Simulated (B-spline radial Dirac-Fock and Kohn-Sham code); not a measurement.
**Form factor and incoherent scattering function of Lu⁵⁶⁺**

System: Lu⁵⁶⁺, [Ne] 3s2 3p3.

Input file task.json (cfg lists n, l and occupation; rrms is the nuclear radius in fm):

```json
{"items": [{
  "Z": 71,
  "q": 56,
  "cfg": [[1, 0, 2], [2, 0, 2], [2, 1, 6], [3, 0, 2], [3, 1, 3]],
  "A": 175,
  "rrms": 5.37,
  "do": ["scatter"],
  "s": [0.0, 0.06, 0.07, 0.09, 0.11, 0.14, 0.17, 0.22, 0.27, 0.34, 0.42, 0.52, 0.65, 0.81, 1.01, 1.25, 1.56, 1.95, 2.42, 3.02, 3.76, 4.69, 5.84],
  "pz": [0, 0.1, 0.15, 0.21, 0.31, 0.45, 0.66, 0.96, 1.4, 2.0, 3.0, 4.3, 6.3, 9.2, 13.0, 19.0, 28.0, 41.0, 60.0, 88.0, 130.0],
  "hv_scatter": [1000, 2000, 5000, 30000, 50000, 200000, 500000, 1000000]
}]}
```

Launch: `python xray_run.py task.json out`

Model: Dirac-Fock densities. Program: an atomic code on a B-spline grid. f₀ is the Fourier transform of the spherical electron density, S the Waller-Hartree incoherent function, and s = sin θ/λ.

```tsv
s (Å⁻¹)	f₀	S
0	15.000	0.000
0.06	14.993	0.009
0.07	14.990	0.012
0.09	14.984	0.020
0.11	14.976	0.030
0.14	14.961	0.048
0.17	14.943	0.071
0.22	14.905	0.118
0.27	14.857	0.178
0.34	14.775	0.279
0.42	14.659	0.421
0.52	14.483	0.635
0.65	14.207	0.964
0.81	13.801	1.435
1.01	13.211	2.094
1.25	12.419	2.931
1.56	11.333	3.998
1.95	9.996	5.201
2.42	8.583	6.385
3.02	7.200	7.559
3.76	6.020	8.711
4.69	4.947	9.913
5.84	3.834	11.111
```

f₀ starts at the number of electrons, 15, and has fallen to half at s ≈ 2.89 Å⁻¹. The sum of ⟨r²⟩ over the electrons is 0.2677 bohr².

Values without a named source are computed, but for edge energies of neutral atoms, which are taken from tables.
